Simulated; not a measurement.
Reactions of CH₆AlNOS, SMILES `N[CH2][Al]([OH])[SH]`.

Isolated molecules relaxed with PBE0-D4/def2-TZVP; ΔE leaves out vibrations. CCSD(T)/CBS adds triple-zeta CCSD(T) − MP2 to the extrapolated MP2 energy (def2 sets, frozen cores). This one scheme is used for every species. Functionals use def2-TZVPP. For Ga outer-core shells are correlated without core-valence functions, which leaves a few kJ/mol of doubt a bond. Scalar relativity is left out up to krypton. One conformer a species, not always the lowest.

```tsv
reaction	HF/CBS(def2) (kJ/mol)	CCSD/CBS(def2) (kJ/mol)	ωB97X-V (kJ/mol)	PBE-D4 (kJ/mol)	CCSD(T)/CBS(def2) (kJ/mol)
`N[CH2][Al]([OH])[SH]` + H–F → `[OH][Al]([SH])[CH2]F` + NH₃	-4	17	9	16	20
`N[CH2][Al]([OH])[SH]` + `C[SiH](N)O` → `[CH3][Al]([OH])[SH]` + `NC[SiH](N)O`	-24	-22	-22	-16	-21
`N[CH2][Al]([OH])[SH]` + H₂O → `N[CH2][Al]([OH])[OH]` + H₂S	-37	-26	-26	-13	-23
`N[CH2][Al]([OH])[SH]` + `[GaH3]` → `N[CH2][Al]([OH])[GaH2]` + H₂S	106	94	98	85	94
`N[CH2][Al]([OH])[SH]` + CH₃OH → `C[O][Al]([OH])[SH]` + CH₃NH₂	-172	-152	-148	-131	-149
`N[CH2][Al]([OH])[SH]` + `O=C=CO` → `[OH][Al]([OH])[SH]` + `NCC=C=O`	-260	-250	-238	-221	-248
`N[CH2][Al]([OH])[SH]` + `NC1BN1` → `[NH2][Al]([OH])[SH]` + `NCC1BN1`	-151	-141	-133	-114	-138
`N[CH2][Al]([OH])[SH]` + CH₃NH₂ → `[OH][AlH][SH]` + `NCCN`	-7	2	2	13	4
`N[CH2][Al]([OH])[SH]` + `C[SiH](N)[GaH2]` → `N[CH2][Al]([OH])[GaH2]` + `C[SiH](N)S`	32	33	33	32	33
`N[CH2][Al]([OH])[SH]` + `OBCl` → `[OH][Al]([SH])[Cl]` + `NCBO`	-112	-106	-103	-91	-104
```

Largest T1 diagnostic: 0.016, for `O=C=CO`.

Wall-clock times of runs on species here (2 to 13 atoms): PBE-D4/def2-TZVPP single point (28 runs), 0.2 to 5.5 s each; wB97X-V/def2-TZVPP single point (28 runs), 0.4 to 12 s each; PBE0-D4/def2-TZVP relaxation (28 runs), 0.6 s to 2.1 min each; PBE0-D4/def2-TZVP vibrational analysis (21 runs), 0.8 s to 3.3 min each. They ran on 2 to 4 threads of various AMD EPYC, Arm Neoverse and Intel Xeon processors (where recorded). Some hosts were shared, so the times are rough. The program was a development build.
